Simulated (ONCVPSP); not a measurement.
Plane-wave convergence, ONCV potential for lutetium

* Element: lutetium
* Generator: ONCVPSP 4.0.1
* Type: optimised norm-conserving Vanderbilt (ONCV)
* Functional: PBEsol
* Relativity: scalar-relativistic
* Frozen core: [Kr] 4d10 4f14
* Valence charge: 11
* Reference configuration: 5s2 5p6 5d1 6s2
* Partial waves: 5s+6s: rc 1.75 bohr, ncon 3, nbas 7, qcut 6.6 1/bohr, 2 projectors; 5p: rc 2.00 bohr, ncon 4, nbas 8, qcut 6.5 1/bohr, 2 projectors, debl 3.3 Ha; 5d: rc 2.85 bohr, ncon 3, nbas 8, qcut 5.6 1/bohr, 3 projectors, debl 3.4 Ha
* Local potential: polynomial inside 1.10 bohr (lpopt 5, dvloc0 6 Ha)
* Core correction: Teter function, fcfact 2, rcfact 1.2

For each optimised wave give the share of its norm inside rc, the residual kinetic energy above qcut (Ha) and the cutoffs (Ha) for errors of 10, 1, 0.1 and 0.01 mHa per electron.

```
         wave  norm inside rc  residual KE  10 mHa  1 mHa  0.1 mHa  0.01 mHa
           5s           0.918      6.5e-06    11.9   15.7     18.6      21.0
           6s           0.043      3.2e-06     8.2   13.9     17.6      20.3
           5p           0.887      1.1e-06     7.0    9.0     13.1      18.1
p projector 2           0.166      4.1e-05     7.2    9.9     19.4      40.5
           5d           0.584      2.2e-08     6.7    9.0     10.9      12.6
d projector 2           0.145      2.1e-06     9.8   12.0     13.5      14.8
d projector 3           0.157      7.1e-04    11.7   14.7     38.7      63.2
```

The occupied waves need 16 Ha and 19 Ha for 1 and 0.1 mHa. 1 of 4 tests not solved or not reliable.

Run time: the ONCVPSP run behind this took 5.3 s (wall time) on one thread (processor not recorded).
